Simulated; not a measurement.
A set of 12 reactions (ligand exchange), with CCSD(T)/CBS values in kJ/mol:

| reaction | ΔE |
| --- | --- |
| `C[SiH](Cl)CCl` + H₂S → `C[SiH](S)Cl` + `CCl` | -62.2 |
| `[F][Hf]([F])([SH])[Cl]` + H–F → `[F][Hf]([F])([F])[SH]` + HCl | -12.2 |
| `CC[SiH2]SC` + `BO` → `BO[SiH2]SC` + `CC` | -95.5 |
| `O[SiH]([SiH3])[SeH]` + `CC(C)S` → `CC(C)S[SiH3]` + `O[SiH2][SeH]` | -56.0 |
| `CC[Se][SiH3]` + `N=C1C[SiH2]1` → `[SiH3]/N=C1\C[SiH2]1` + `CC[SeH]` | 26.6 |
| `NB[SiH2]O` + H₂Se → `NB[SeH]` + `O[SiH3]` | -86.2 |
| `[OH][GeH2][SiH2][SiH3]` + `O=CO` → `O=CO[SiH2][SiH3]` + `[OH][GeH3]` | -56.6 |
| `C[CH2][AlH][SiH3]` + `OBCl` → `[SiH3]OBCl` + `C[CH2][AlH2]` | -76.1 |
| `CC(=S)[SeH]` + `OPO` → `OP(O)[SeH]` + `CC=S` | -41.9 |
| `P[SeH]` + H₂Se → `[SeH][SeH]` + PH₃ | 17.1 |
| `[SiH3]/N=[C]1/[CH2][GeH2]1` + `NB(O)Cl` → `NB(Cl)O[SiH3]` + `N=[C]1[CH2][GeH2]1` | -29.7 |
| `C[SiH](S)CCl` + NH₃ → `N[SiH](S)CCl` + CH₄ | -61.8 |

Program: an electronic-structure code. Geometries: PBE0-D4/def2-TZVP. ΔE: electronic, gas phase. CCSD(T)/CBS adds triple-zeta CCSD(T) − MP2 to the extrapolated MP2 energy (def2 sets, frozen cores). This one scheme is used for every species. Double bonds are as drawn, so ΔE can hold a change between cis and trans. Functionals use def2-TZVPP. Elements past krypton have def2 core potentials. For Ge, Hf, Se outer-core shells are correlated without core-valence functions, which leaves a few kJ/mol of doubt a bond. Scalar relativity is left out up to krypton. Each species was taken in one conformer, which may not be the lowest.

(1) Give the mean, mean absolute and largest difference (level minus CCSD(T)/CBS, kJ/mol) for: PBE-D4, PBE0-D4, ωB97M-V, B2PLYP, PBE, PBE0, HF/def2-TZVPP, MP2/def2-TZVPP, SCS-MP2/def2-TZVPP, CCSD/def2-TZVPP, CCSD(T)/def2-TZVPP, MP2/def2-QZVPP, HF/CBS(def2), MP2/CBS(def2). (Estimate.)

The largest T1 diagnostic in the set is 0.016, for `[F][Hf]([F])([F])[SH]` (customary mark 0.02).

CCSD(T)/CBS is a level of theory with its own doubt, and the functionals carry their triple-zeta basis error, so these figures describe this set and don't rank the functionals.

Answers

(1) The calculation gave: 
```csv
level,mean,mean absolute,largest
PBE-D4,7.2,9.8,27.5
PBE0-D4,5.0,6.7,19.9
ωB97M-V,-1.9,2.7,-8.4
B2PLYP,-2.9,3.4,-8.8
PBE,6.5,10.2,28.1
PBE0,4.3,6.9,20.1
HF/def2-TZVPP,-11.1,11.1,-24.6
MP2/def2-TZVPP,-1.2,4.4,11.5
SCS-MP2/def2-TZVPP,-3.5,5.2,-11.7
CCSD/def2-TZVPP,-1.1,2.6,-5.2
CCSD(T)/def2-TZVPP,0.4,2.0,5.6
MP2/def2-QZVPP,-1.7,4.8,-9.9
HF/CBS(def2),-12.2,12.2,-27.6
MP2/CBS(def2),-1.6,4.8,-10.5
```

Wall-clock times of runs on species here (2 to 15 atoms): PBE0-D4/def2-TZVPP single point (47 runs), 0.15 to 6 s each on 2 to 4 threads, plus one NVIDIA H100 GPU for 2 of the runs; wB97M-V/def2-TZVPP single point (47 runs), 0.55 to 21 s each on 2 to 4 threads, plus one NVIDIA H100 GPU for 2 of the runs; PBE0-D4/def2-TZVP relaxation (47 runs), 0.6 s to 2.7 min each on 2 to 4 threads, plus one NVIDIA H100 GPU for 3 of the runs; PBE0-D4/def2-TZVP vibrational analysis (36 runs), 1.2 s to 3.4 min each on 2 to 4 threads, plus one NVIDIA H100 GPU for one of the runs. They ran on various AMD EPYC, Arm Neoverse and Intel Xeon processors (where recorded). Some hosts and some GPUs were shared, so the times are rough. The program was a development build.
